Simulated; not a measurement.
Results of a calculation; reference values are marked as such.
Rn IX, 78 electrons, occupied as [Xe] 4f14 5d10 (the NIST ground configuration).

Level of theory: scalar-relativistic Kohn-Sham, Wu-Cohen GGA, spin-unpolarised, spherical densities, finite nucleus; Fermi nuclear charge, rms radius 5.6915 fm (a radial shooting solver on a logarithmic mesh with Libxc functionals).

Energy parts (hartree):
total: -23530.8927
kinetic: 26963.0066
electron-nucleus: -58720.9323
Hartree: 8641.7197
exchange-correlation: -414.6867

Orbitals (lengths in bohr, moments of r in powers of bohr; <r^-3> diverges for s and p1/2):
orbital  occ.  eigenvalue (hartree)  <r^-3>   <1/r>       <r^4>      <r>
1s          2             -3625.328       -   109.2   2.785e-07  0.01505
2s          2             -663.3778       -   25.70  0.00003937  0.06326
2p          6             -563.4289   35850   22.18  0.00003375  0.05800
3s          2             -165.5934       -   9.514    0.001400   0.1632
3p          6             -137.3146    8470   8.506    0.001599   0.1660
3d         10             -110.1329   995.2   7.949    0.001228   0.1506
4s          2             -42.37965       -   4.123     0.02955   0.3567
4p          6             -33.11315    2143   3.681     0.04007   0.3816
4d         10             -22.90850   225.7   3.319     0.05213   0.3986
4f         14             -11.78655   48.09   2.954     0.07121   0.4066
5s          2             -11.17461       -   1.798      0.6084   0.7663
5p          6              -8.44757   453.8   1.556       1.006   0.8636
5d         10              -5.39025   36.97   1.261       2.230    1.037
6s          0              -4.11277       -  0.8164       11.32    1.610
6p          0              -3.33804   103.7  0.7051       19.62    1.847

The highest occupied level is 5d at -146.68 eV. The electron density at the nucleus is 4.09e+06 e/bohr^3 (large components only).

The calculation behind this needed 0.14 s of wall time on one thread (processor not recorded).
